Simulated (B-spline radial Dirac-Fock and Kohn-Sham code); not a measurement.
Scattering functions of Md⁸¹⁺

System: Md⁸¹⁺ in the configuration [Ar] 3d2.

Calculated with an atomic code on a B-spline grid, using Dirac-Fock densities. f₀ is the Fourier transform of the spherical electron density, S the Waller-Hartree incoherent function, and s = sin θ/λ. The electron scattering factor follows from the Mott-Bethe formula f_e = 0.023934 Å⁻¹·(Z − f₀)/s².

```
s (Å⁻¹)      f₀       S   f_e (Å)
      0  20.000   0.000         –
   0.04  19.998   0.002  1211.693
   0.05  19.996   0.004   775.496
   0.06  19.995   0.005   538.549
   0.08  19.991   0.010   302.949
    0.1  19.986   0.015   193.900
   0.13  19.976   0.025   114.748
   0.16  19.963   0.039    75.763
   0.21  19.937   0.066    43.995
   0.26  19.903   0.101    28.713
   0.34  19.835   0.173    16.805
   0.43  19.736   0.275    10.519
   0.54  19.587   0.429     6.682
   0.69  19.332   0.690     4.106
   0.88  18.931   1.094     2.536
   1.12  18.312   1.705     1.578
   1.42  17.394   2.583     0.992
   1.81  16.032   3.830     0.621
    2.3  14.200   5.420     0.393
   2.93  11.919   7.317     0.248
   3.72   9.535   9.316     0.158
   4.73   7.467  11.270     0.100
   6.02   6.014  13.027     0.063
```

f₀ starts at the number of electrons, 20, and has fallen to half at s ≈ 3.57 Å⁻¹. The sum of ⟨r²⟩ over the electrons is 0.1953 bohr². For an ion f_e diverges as s goes to zero, because of the net charge.
